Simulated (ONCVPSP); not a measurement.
**An odd input for ONCVPSP 4.0.1 (indium (In))**

Command:

```bash
oncvpsp.x < In.dat > In.out
```

Input:

```
# ATOM AND REFERENCE CONFIGURATION
# atsym  z   nc   nv     iexc    psfile
  In 49.00    9    2  -001012      upf
#
#   n    l    f
    1    0    2.00
    2    0    2.00
    2    1    6.00
    3    0    2.00
    3    1    6.00
    3    2   10.00
    4    0    2.00
    4    1    6.00
    4    2   10.00
    5    0    2.00
    5    1    1.00
#
# PSEUDOPOTENTIAL AND OPTIMIZATION
# lmax
    1
#
#   l,   rc,      ep,       ncon, nbas, qcut
    0    1.80    0.00    4    8    3.30
    1    2.45    0.00    3    7    3.20
#
# LOCAL POTENTIAL
# lloc, lpopt,  rc(5),   dvloc0
    4    2    1.35    4.00
#
# VANDERBILT-KLEINMAN-BYLANDER PROJECTORs
# l, nproj, debl
    0    2    1.90
    1    6    2.10
#
# MODEL CORE CHARGE
# icmod, fcfact, rcfact
    3    5.50    1.40
#
# LOG DERIVATIVE ANALYSIS
# epsh1, epsh2, depsh
   -2.00    5.00    0.02
#
# OUTPUT GRID
# rlmax, drl
    6.00    0.01
#
# TEST CONFIGURATIONS
# ncnf
    4
# nvcnf
#   n    l    f
    2
    5    0    2.00
    5    1    0.00
#
    2
    5    0    1.00
    5    1    0.00
#
    2
    5    0    2.00
    5    1    0.50
#
    2
    5    0    0.00
    5    1    3.00
#
```

This is an input that runs to its end, with one change: nproj of l = 1 set to 6. The unchanged file is no sound one. Note: no bound ghost flagged; GHOST(+) flagged for s at 81.2 eV.

Task: How does the run end?

Result: The program refuses the input: "test_data: must have nproj in [1,5] (0 OK lloc=4 or 1)".

```
ONCVPSP  (Optimized Norm-Conservinng Vanderbilt PSeudopotential)
scalar-relativistic version 4.0.1

test_data: must have nproj in [1,5] (0 OK lloc=4 or   1)
ERROR: test_data found   1 ERROR; stopping
```
